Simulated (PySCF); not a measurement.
Several orderings of computed values.

All species are isolated and taken at one optimised geometry (atoms past krypton carry core potentials, spin–orbit coupling is left out). Electronic properties by PySCF.

The conformers computed, where there is a choice (atom-mapped SMILES and torsion angles):
- `[N:1]#[C:2][CH2:3][CH2:4][CH:5]=[O:6]`: C2–C3–C4–C5 180°, C3–C4–C5–O6 0°
- `[CH3:1][C:2](=[O:3])[CH2:4][C:5]#[N:6]`: C1–C2–C4–C5 -25°
- `[Cl:1][C:2]([Cl:3])([Cl:4])[C:5]1=[CH:6][CH2:7][CH:8]=[CH:9]1`: Cl1–C2–C5–C6 -120°
- `[O:1]=[C:2]=[N:3][CH:4]1[CH2:5][CH2:6]1`: C2–N3–C4–C5 -35°
- `[OH:1][B:2]1[O:3][CH2:4][c:5]2[cH:6][cH:7][cH:8][cH:9][c:10]21`: H–O1–B2–O3 0°

The conformers of `CNC1CC[AsH]CC1` aren't listed.

Question: Rank by electronic spatial extent ⟨r²⟩ about the centre of nuclear charge, highest first (CAM-B3LYP/def2-SVPD at PBE0-D3(BJ)/def2-SVP geometries).
A. `Br[Si](C)(C)C`
B. `CC(=O)CC#N`
C. `C1CC=C(C=1)C(Cl)(Cl)Cl`
D. `N#CCCC=O`
E. `[C@H]1(OCC1)C#N`

Answer: C (1786 bohr²), A (992 bohr²), D (731 bohr²), B (613 bohr²), E (537 bohr²).

By how much do the two ends of that ranking differ?

By 1249 bohr², between `ClC(Cl)(Cl)C1=CCC=C1` and `N#C[C@H]1CCO1`.

Question: Rank by static isotropic polarisability, highest first (CAM-B3LYP/def2-SVPD at PBE0-D3(BJ)/def2-SVP geometries).
A. `N#C[C@H]1CCO1`
B. `C[Si](C)(C)Br`
C. `CNC1CC[AsH]CC1`
D. `[H][In]([H])([H])<-[N](CC)(CC)CC`

Answer: D (123.7 au), C (109.3 au), B (84.6 au), A (52.2 au).

Question: Rank by vertical ionisation energy, lowest first (ΔSCF CAM-B3LYP/def2-SVPD at PBE0-D3(BJ)/def2-SVP geometries).
A. `C(#N)CC(=O)C`
B. `[AsH]1CCC(CC1)NC`
C. `C[Si](C)(C)Br`
D. `N#C[C@H]1CCO1`

Answer: B (8.44 eV), C (10.19 eV), A (10.47 eV), D (10.68 eV).

Give the two extremes of that set in kJ/mol.

`CNC1CC[AsH]CC1`: 814 kJ/mol; `N#C[C@H]1CCO1`: 1031 kJ/mol.

Question: Rank by smallest rotational constant, highest first (PBE0-D3(BJ)/def2-SVP).
A. `O=C=NC1CC1`
B. `[CH3][W]([CH3])([CH3])([CH3])=[S]`
C. `O=CCCC#N`
D. `CC(=O)CC#N`
E. `[Br][Sn]([Cl])([Br])[Br]`
F. `ClC(Cl)(Cl)C1=CCC=C1`
G. `C[Si](C)(C)Br`
H. `OB1OCC2=CC=CC=C12`

Answer: A (1.983 GHz), D (1.897 GHz), B (1.569 GHz), C (1.500 GHz), G (1.441 GHz), H (0.817 GHz), F (0.705 GHz), E (0.399 GHz).

Question: Rank by HOMO–LUMO gap, lowest first (CAM-B3LYP/def2-SVPD at PBE0-D3(BJ)/def2-SVP geometries).
A. `ClC(Cl)(Cl)C1=CCC=C1`
B. `C[Si](C)(C)Br`
C. `N#C[C@H]1CCO1`
D. `CNC1CC[AsH]CC1`
E. `[H][In]([H])([H])<-[N](CC)(CC)CC`
F. `CC(=O)CC#N`

Answer: A (8.12 eV), D (9.04 eV), E (9.35 eV), F (9.49 eV), B (10.21 eV), C (10.51 eV).

Question: Rank by lowest triplet excitation (Tamm–Dancoff), highest first (TDA CAM-B3LYP/def2-SVPD at PBE0-D3(BJ)/def2-SVP geometries).
A. `CNC1CC[AsH]CC1`
B. `N#CCCC=O`
C. `C[Si](C)(C)Br`
D. `CC(=O)CC#N`
E. `[H][In]([H])([H])<-[N](CC)(CC)CC`
F. `C1[C@H](C#N)OC1`

Answer: C (6.83 eV), F (6.04 eV), E (5.87 eV), A (5.40 eV), D (3.98 eV), B (3.80 eV).

Wall times: PBE0-D3(BJ)/def2-SVP geometry optimisation (8 runs, 5 to 18 atoms), 14 s to 4.2 min each; TDDFT CAM-B3LYP/def2-SVPD (7 runs, 11 to 26 atoms), 57 s to 17 min each. They ran on one thread of various AMD EPYC, Arm Neoverse and Intel Xeon processors (where recorded). This isn't a like-for-like benchmark. Some hosts were shared with other jobs.
